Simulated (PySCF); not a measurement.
**`O=CO[C@H]1SC[C@H]1[SiH3]`, C₄H₈O₂SSi**

Cartesian coordinates in Å; atom numbers follow the order of the lines, from 1:
```xyz
16

O     3.1648   -0.1670   -1.2058
C     2.6420    0.5231   -0.3864
O     1.3962    0.4217    0.0612
C     0.5721   -0.6103   -0.4368
S     0.3137   -1.9835    0.7530
C    -1.3895   -1.4596    0.3347
C    -0.8967   -0.2164   -0.4084
Si   -1.1130    1.4019    0.5861
H     3.1229    1.3754    0.1211
H     0.9780   -0.9843   -1.3816
H    -1.9976   -1.2840    1.2192
H    -1.8666   -2.2063   -0.2982
H    -1.3241   -0.1229   -1.4088
H    -2.5648    1.5770    0.6945
H    -0.5341    1.2484    1.9152
H    -0.5110    2.4957   -0.1704
```

The calculation used TDDFT PBE0/def2-SVPD circular dichroism and optical rotation, one conformer, gas phase in PySCF 2.14.0. Geometry: GFN2-xTB.

The molecule is flexible and this is one conformer; a measurement averages over conformers. States above about 6.9 eV (minus the energy of the highest occupied orbital) lie near or above the ionisation threshold and depend on the basis.

Task: Draw the ECD and absorption spectra from the lowest 16 states, each a Gaussian of half-width 0.35 eV at 1/e height.

Result: 
| E (eV) | λ (nm) | Δε (L mol⁻¹ cm⁻¹) | ε (L mol⁻¹ cm⁻¹) |
| --- | --- | --- | --- |
| 4.09 | 303 | +0.14 | 2.4 |
| 4.19 | 296 | +0.30 | 5.01 |
| 4.29 | 289 | +0.53 | 8.88 |
| 4.39 | 283 | +0.80 | 13.4 |
| 4.49 | 276 | +1.03 | 17.1 |
| 4.59 | 270 | +1.11 | 18.7 |
| 4.69 | 264 | +1.02 | 17.7 |
| 4.79 | 259 | +0.77 | 15.7 |
| 4.89 | 254 | +0.44 | 16 |
| 4.99 | 249 | +0.05 | 23.1 |
| 5.09 | 244 | -0.40 | 41.8 |
| 5.19 | 239 | -0.94 | 74.8 |
| 5.29 | 234 | -1.55 | 121 |
| 5.39 | 230 | -2.13 | 177 |
| 5.49 | 226 | -2.54 | 241 |
| 5.59 | 222 | -2.79 | 327 |
| 5.69 | 218 | -3.01 | 454 |
| 5.79 | 214 | -3.41 | 649 |
| 5.89 | 211 | -4.04 | 926 |
| 5.99 | 207 | -4.65 | 1300 |
| 6.09 | 204 | -4.84 | 1800 |
| 6.19 | 200 | -4.35 | 2460 |
| 6.29 | 197 | -3.34 | 3250 |
| 6.39 | 194 | -2.31 | 4020 |
| 6.49 | 191 | -1.74 | 4550 |
| 6.59 | 188 | -1.57 | 4640 |
| 6.69 | 185 | -1.06 | 4320 |
| 6.79 | 183 | +0.83 | 3860 |
| 6.89 | 180 | +4.69 | 3580 |
| 6.99 | 177 | +10.06 | 3620 |
| 7.09 | 175 | +15.39 | 3840 |
| 7.19 | 172 | +18.83 | 3950 |
| 7.29 | 170 | +19.21 | 3730 |
| 7.39 | 168 | +16.68 | 3200 |
| 7.49 | 166 | +12.52 | 2550 |
| 7.59 | 163 | +8.38 | 1970 |

Δε uses R in velocity form, ε uses f in length form. Only the states computed contribute, so the short-wavelength end is incomplete.

Timing: a run of the PySCF calculation behind this (16 atoms in its input) needed 90 s (wall time) on one thread of Intel Xeon 6975P-C, with a peak memory of 1 GiB. The host was shared with other jobs.
